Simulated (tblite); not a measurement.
C6H6FNO2.
Geometry (GFN2-xTB, Å), atoms numbered from 1 in this order:
```xyz
16
C6H6FNO2 angstrom
C      2.0911    0.7531    1.5861
O      1.6127    0.7402    0.2456
C      0.4335    0.2299   -0.1222
C      0.1416    0.3086   -1.4784
C     -1.0518   -0.1889   -1.9635
F     -1.3205   -0.1063   -3.2751
C     -1.9627   -0.7688   -1.0966
C     -1.6294   -0.8237    0.2342
N     -0.4670   -0.3444    0.7368
O     -0.2479   -0.4412    1.9816
H      2.2022   -0.2548    1.9833
H      3.0652    1.2360    1.5162
H      1.4367    1.3262    2.2415
H      0.8658    0.7642   -2.1323
H     -2.9000   -1.1637   -1.4488
H     -2.2771   -1.2573    0.9802
```

Computed with GFN2-xTB (tblite): harmonic, unscaled wavenumbers at the GFN2-xTB geometry, gas phase. This tight-binding method is rough: wavenumbers can miss measured ones by several per cent, in bad cases by 10 to 20. One conformer, not necessarily the lowest. The optimisation stopped once no atom felt more than 0.01 eV/Å.

Lowest wavenumbers of the output (negative numbers stand for imaginary wavenumbers):
```
mode    cm-1
  1     -33.8
  2     120.1
  3     176.5
  4     214.8
  5     245.9
  6     348.7
  7     358.7
  8     372.8
```

Is this structure a minimum?

Not by this Hessian. 1 mode is imaginary beyond 20i (34i cm⁻¹), so at this level the point lies at or near a first-order saddle. The curvature is small, so loose convergence or finite differences may be the whole cause.

Which atoms move in the imaginary mode?

34i: C1 (methoxy carbon) 33 %, O2 (aryl ether oxygen) 19 %, H11 (methyl hydrogen) 11 %, H13 (methyl hydrogen) 11 %. These are shares of the mass-weighted motion.

What is the remedy?

Step along that mode in both directions, optimise again with tighter thresholds and repeat the frequencies. The zero-point energy of this point (70.8 kcal/mol) counts the 41 real modes alone, and thermal corrections from it aren't those of a minimum.
